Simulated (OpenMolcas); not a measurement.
## W IV: from CASSCF to CASPT2

| Quantity | Value |
| --- | --- |
| Program | OpenMolcas |
| Basis | ANO-R3 [9s7p6d4f3g2h] |
| Scalar Hamiltonian | X2C, finite nucleus |
| Active space | 3 electrons in 5 orbitals (5d) |
| State averaging | 2S+1 = 4 even, 10 roots; 2S+1 = 2 even, 40 roots (35 in the spin-orbit step) |
| Spin-orbit coupling | RASSI with atomic mean-field integrals over the reference wave functions, term energies averaged over their components |

Methods on the same reference wave functions:
A. CASSCF
B. SS-CASPT2, IPEA 0.25 Eh, imaginary shift 0.1 Eh (closed shells correlated: 5s 5p)

Energies in cm⁻¹ above 5d³ ⁴F_3/2, the measured ground level; measured values from the list in J. Phys. B 45, 035001 (2012).

```json
{"Level": "5d³ ⁴F_3/2", "A": "0.0", "B": "0.0", "Measured": "0.0"}
{"Level": "5d³ ⁴F_5/2", "A": "3270", "B": "3520", "Measured": "3537"}
{"Level": "5d³ ⁴F_7/2", "A": "6627", "B": "6790", "Measured": "6745"}
{"Level": "5d³ ⁴F_9/2 [70 %]", "A": "9564", "B": "9260", "Measured": "9256"}
{"Level": "5d³ ⁴P_1/2 [70 %]", "A": "14697", "B": "12720", "Measured": "11773"}
{"Level": "5d³ ²G_7/2", "A": "17794", "B": "15400", "Measured": "15261"}
{"Level": "5d³ ²H_9/2 [55 %]", "A": "18381", "B": "16110", "Measured": ""}
{"Level": "5d³ ⁴P_5/2", "A": "19744", "B": "18130", "Measured": "17190"}
{"Level": "5d³ ²P_1/2 [70 %]", "A": "23462", "B": "20390", "Measured": "18365"}
{"Level": "5d³ ²H_11/2", "A": "24974", "B": "21980", "Measured": "22223"}
{"Level": "5d³ ²G_9/2 [52 %]", "A": "26899", "B": "24330", "Measured": ""}
{"Level": "5d³ ²D_5/2", "A": "27710", "B": "24140", "Measured": "22766"}
{"Level": "5d³ ²P_3/2 [57 %]", "A": "31022", "B": "27600", "Measured": "25168"}
{"Level": "5d³ ²F_7/2", "A": "34788", "B": "29680", "Measured": "28412"}
```

Deviations, from unrounded energies. A percentage is the sum of absolute deviations over the sum of measured energies, with the sign that they share, or ± where signs differ.

```json
{"Against measurement": "mean absolute deviation (cm-1)", "Levels": "11", "A": "3100", "B": "860"}
{"Against measurement": "fine structure of the ground term (%)", "Levels": "3", "A": "±3.5", "B": "±0.3"}
{"Against measurement": "other terms of the ground configuration (%)", "Levels": "8", "A": "+20.5", "B": "±5.8"}
```

B lies closest to measurement on these levels. The largest miss of B in the table is 5d³ ²P_3/2 [57 %], by +2400 cm-1. The ranking rests on the paired levels alone, and a cruder setting can come out closer through cancelling errors.

From A to B the spin-free energies of the other terms of 5d³ shown, above ⁴F, scale by factors of 0.75 to 0.84, as is usual when dynamic correlation screens the repulsion within a d or f shell.

The lowest spin-free term lies below A's lowest term by 0.268 hartree in B.

The pairing of one computed level and its measured partner. Energies are in cm⁻¹, with the miss, computed minus measured, in parentheses; the term weight is the lowest over the columns.

```json
{"Level": "5d³ ²F_7/2", "Measured": "28412", "A": "34788 (+6376)", "B": "29680 (+1268)", "Term weight %": "97", "Paired by": "name", "Pair": "firm"}
```

"Name" means that the configuration has one term of that name, and list and calculation one level of it with that J. This measured value was read from a digital text, not a scan. The pairing is firm, so the calculation misses by this amount.

CASPT2 does not keep the components of a term degenerate, so their means are used; among the terms shown or strongly mixed into the levels shown the widest spread is 1300 cm-1 (5d³ ²H, B). Some high roots are left out of the spin-orbit mixing, which shifts the levels that they would mix with. Without dynamic correlation the higher terms of the ground configuration tend to stand too high (concerns A). The CASPT2 spread within a term exceeds the gap to the next term for 5d³ ²P and 5d³ ²H, 5d³ ²H and 5d³ ²D, so the order of their levels is uncertain (concerns B). Measured partners are found by configuration, term and J, whatever the size of the miss. A level has none where the measured list used here lacks it or the names do not pair, as when under 55 % of the level is one term. A level without a partner can miss by more than the paired ones, and the real levels can be mixed otherwise than the computed ones. Levels of configurations outside the active space are missing. The table leaves out levels that lie high or whose names do not pair safely across all columns.

The term weight is that of the spin-free term in the level, not the purity of its configuration. A share in square brackets marks a mixed level and gives the weight of the term that names it, the lowest over the columns.

Cost: of two timed runs behind this, the shorter needed 20 s of wall time and the longer 45 s, on one thread (processor not recorded). Launch command: `OMP_NUM_THREADS=1 MOLCAS_MEM=2252 MOLCAS_PROJECT=a pymolcas a.inp > a.log`.
